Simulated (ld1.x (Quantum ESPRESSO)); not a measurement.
**Tm (Z = 69): variants of one TM semilocal potential**

Base potential:

| Item | Value |
| --- | --- |
| Element | thulium (Tm) |
| Generator | ld1.x (Quantum ESPRESSO) 7.5 |
| Type | norm-conserving Troullier–Martins (semilocal form) |
| Functional | PBEsol |
| Relativity | scalar-relativistic |
| Frozen core | [Kr] 4d10 5s2 |
| Valence charge | 21 |
| Reference configuration | 4f13 5p6 5d0 6s2 6p0 |
| Partial waves | 6s (bound): rc 3.45 bohr; 5p (bound): rc 1.25 bohr; 5d (bound, empty): rc 2.15 bohr; 4f (bound): rc 1.30 bohr |
| Local potential | the f channel |
| Core correction | Bessel-smoothed model core inside 0.75 bohr |

Cutoffs, loose and tight: the cutoffs (Ry, on a coarse ladder) from which the occupation-weighted sum of valence levels, in a spherical-Bessel basis at the reference potential, stays within 10 and 1 mRy of its value at 400 Ry. They do not see the model core or the augmentation charge, which bear on the density cutoff. Test errors are all-electron minus pseudo excitation energies from the reference, over the configurations 4f13 5p6 5d0 6s1 6p0; 4f13 5p6 5d0 6s0 6p0; 4f12 5p6 5d0 6s0 6p0; 4f13 5p5 5d0 6s2 6p0; 4f14 5p6 5d0 6s0 6p0; 4f13 5p6 5d0 6s0 6p2; 4f13 5p6 5d0.5 6s1.5 6p0. A dash means not determined; rows that change the core or the reference have their own tests. The largest error is taken over the tests solved by every variant that gives reliable tests at all: 4f12 5p6 5d0 6s0 6p0; 4f13 5p5 5d0 6s2 6p0; 4f13 5p6 5d0 6s1 6p0.

Cutoffs are not given where the Bessel-basis levels miss the radial ones by over 6 mRy, ghosts where they miss by over 20 mRy; a channel whose overlap is not positive is not tested.

In the semilocal form every listed channel keeps its own potential, so the choice of the local channel does not act on these tests. It acts once the file is put into the separable form.

A semilocal file is local in each channel, so a ghost entry of none says nothing of the separable form that plane-wave codes build from it.

```csv
change,outcome,"cutoff, loose","cutoff, tight",bound ghosts,largest test error (meV)
base,generated,260 Ry,over 300 Ry,none,-45
wave 5p (bound): rc 1.25 bohr becomes 5p (bound): rc 1.42 bohr,generated,260 Ry,over 300 Ry,none,-45
wave 5d (bound): rc 2.15 bohr becomes 5d (bound): rc 1.96 bohr,generated,260 Ry,over 300 Ry,none,-45
"type ultrasoft, which also changes the form from semilocal to separable; waves now 6s (bound): rcut 3.00, rcutus 3.45 bohr; 6s channel at 1.15 Ry: rcut 3.00, rcutus 3.45 bohr; 5p (bound): rc 1.25 bohr; 6p (bound): rc 1.25 bohr; 5d (bound): rcut 1.85, rcutus 2.15 bohr; 5d channel at 0.3 Ry: rcut 1.85, rcutus 2.15 bohr; 4f (bound): rcut 1.15, rcutus 1.30 bohr; 4f channel at 3.65 Ry: rcut 1.15, rcutus 1.30 bohr; local potential all-electron potential smoothed inside 1.60 bohr (lloc = -1); augmentation PSQ, radius 1.00 bohr",failed: compute_q_3bess: problem with the q_i coefficients,–,–,–,–
functional BP86,generated,260 Ry,over 300 Ry,none,-45
"core [Kr] 4d10, valence charge 23; reference 4f13 5s2 5p6 5d0 6s1 6p0; waves now 5s (bound): rc 1.25 bohr; 5p (bound): rc 1.65 bohr; 5d (bound): rc 3.30 bohr; 4f (bound): rc 1.20 bohr; core correction none",generated,300 Ry,over 300 Ry,none,-130
reference 4f13 5p6 5d0 6s1.75 6p0.25,failed: run_pseudo: Errors in PS-KS equation,–,–,–,–
core correction Bessel-smoothed model core inside 1.52 bohr,generated,260 Ry,over 300 Ry,none,-43
local potential the p channel,generated,260 Ry,over 300 Ry,none,-45
```

(1) What comes out with this change to the base: all radii but the core radius scaled by about 0.75 (s 2.58, p 0.94, d 1.60, f 0.98 bohr)?

(2) What comes out with this change to the base: wave 4f (bound): rc 1.30 bohr becomes 4f (bound): rc 1.62 bohr?

(3) What comes out with this change to the base: wave 6s (bound): rc 3.45 bohr becomes 6s (bound): rc 5.30 bohr?

Answers

(1) outcome: generated; bound ghosts: not determined; largest test error (meV): +133.

(2) outcome: generated; cutoff, loose: 180 Ry; cutoff, tight: 300 Ry; bound ghosts: none; largest test error (meV): +58.

(3) outcome: generated; cutoff, loose: 260 Ry; cutoff, tight: over 300 Ry; bound ghosts: none; largest test error (meV): -848.

Time and hardware: 12 timed runs behind this (2 unconverged or failed) lasted 0.98 to 19 s of wall time each (median 6.9 s), on one thread (processor not recorded).
